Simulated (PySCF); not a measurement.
Species: Au(SPMe3)Me, C4H12AuPS (singlet state).
Cartesian coordinates in Å at the PBE0-D3(BJ)/def2-SVP level; atoms count from 1:
```xyz
19
C4H12AuPS angstrom
Au     0.8415    1.4058   -1.6983
S      1.0358    1.6571    0.7297
P      0.0100   -0.0076    1.1348
C      0.7722   -1.5126    0.4737
C     -0.1016   -0.2432    2.9294
C     -1.6948    0.0130    0.5218
H      0.2026   -2.4057    0.7720
H      1.8019   -1.5762    0.8523
H      0.8081   -1.4240   -0.6218
H     -0.6603   -1.1593    3.1720
H      0.9147   -0.3063    3.3429
H     -0.6056    0.6283    3.3704
H     -1.6617    0.1045   -0.5739
H     -2.2048    0.8958    0.9317
H     -2.2273   -0.9044    0.8148
C      0.6944    1.2266   -3.7246
H     -0.3566    1.1431   -4.0463
H      1.2396    0.3407   -4.0895
H      1.1290    2.1179   -4.2066
```

Theory: PBE0-D3(BJ)/def2-SVP geometry optimisation, gas phase, def2 core potentials past Kr in PySCF 2.14.0.

Which atoms are bound to Au1, and at what distances?

2 atoms: C16 2.039 Å, S2 2.449 Å. The nearest atom not counted as bound is H19, at 2.62 Å.

What is the shape at Au1?

Linear: angle 179.1°.

What are the other bond lengths?

S2–P3 1.997 Å; P3–C4, P3–C5, P3–C6 1.812 Å; C4–H7 and 8 like bonds 1.100 Å; C16–H17, C16–H18, C16–H19 1.102 Å.

Give some angles away from the centre.

Au1–S2–P3 94.3°, S2–P3–C4 113.7°, S2–P3–C5 109.9°, C4–P3–C5 106.2°.

What are the rotational constants (commonest isotopes, rigid rotor)?

A = 2379, B = 525.8, C = 492.0 MHz: a near-prolate asymmetric top.

Point group: near Cs, missed by 0.18 Å at most; the miss may be what the optimiser left on a soft mode. Charge 0, singlet. No frequency check.

Time: 4.7 min; peak memory 0.85 GiB. Hardware: Arm Neoverse V2, one thread, no GPU, shared host with 96 logical CPUs at a one-minute load of 51. This is the geometry optimisation.
